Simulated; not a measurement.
Reactions of C2H4OSi, SMILES `C#C[SiH2]O`.

Isolated molecules relaxed with PBE0-D4/def2-TZVP; ΔE leaves out vibrations. CCSD(T)/CBS is the MP2 limit (def2-TZVPP, def2-QZVPP) plus CCSD(T) − MP2 in def2-TZVPP, frozen cores. This one scheme is used for every species. DFT in def2-TZVPP. B3LYP here is the variant with VWN-RPA as its local correlation; programs differ in this. For Ga, Ge, Se outer-core shells are correlated without core-valence functions, which leaves a few kJ/mol of doubt a bond. Scalar relativity is left out up to krypton. Each species was taken in one conformer, which may not be the lowest.

```
                                                            reaction  B3LYP-D4 (kJ/mol)  ωB97X-V (kJ/mol)  PBE0-D4 (kJ/mol)
    `C#C[SiH2]O` + `C[NH][GeH3]` → `C[N]([GeH3])[SiH2]O` + acetylene                -35               -35               -32
                 `C#C[SiH2]O` + `[SiH3]S` → `C#C[SiH2]S[SiH3]` + H₂O                 28                29                17
                      `C#C[SiH2]O` + CH₃OH → `OC[SiH2]O` + acetylene                 57                54                55
`C#C[SiH2]O` + `[NH2][GaH][OH]` → `[NH2][GaH][O][SiH2]O` + acetylene                -96               -95               -88
                         `C#C[SiH2]O` + `C=O` → `C#C[SiH2]C=O` + H₂O                110               112               103
             `C#C[SiH2]O` + `CC(=N)O` → `CC(=N)O[SiH2]O` + acetylene                -72               -73               -65
                           `C#C[SiH2]O` + `BO` → `BO[SiH2]C#C` + H₂O                  7                 9                 9
                          `C#C[SiH2]O` + H₂Se → `C#C[SeH]` + silanol                 83                83                81
                             `C#C[SiH2]O` + PH₃ → `C#C[SiH2]P` + H₂O                 73                74                59
```

Question: Give the CCSD(T)/CBS values in the same order. (An estimate is asked.)

Answer: the program gave: -37, 23, 57, -94, 109, -73, 3, 87, 69 kJ/mol.

Largest T1 diagnostic: 0.015, for `C#C[SiH2]C=O`.

Wall-clock times of runs on species here (3 to 14 atoms): PBE0-D4/def2-TZVPP single point (22 runs), 0.2 to 6 s each on 2 to 4 threads, plus one NVIDIA H100 GPU for 2 of the runs; wB97X-V/def2-TZVPP single point (22 runs), 0.5 to 13 s each on 2 to 4 threads, plus one NVIDIA H100 GPU for 2 of the runs; PBE0-D4/def2-TZVP relaxation (22 runs), 0.8 to 80 s each on 2 to 4 threads, plus one NVIDIA H100 GPU for 2 of the runs; PBE0-D4/def2-TZVP vibrational analysis (18 runs), 0.8 s to 3.2 min each on 2 threads. They ran on various AMD EPYC, Arm Neoverse and Intel Xeon processors (where recorded). Some hosts and some GPUs were shared with other jobs. The program was a development build.
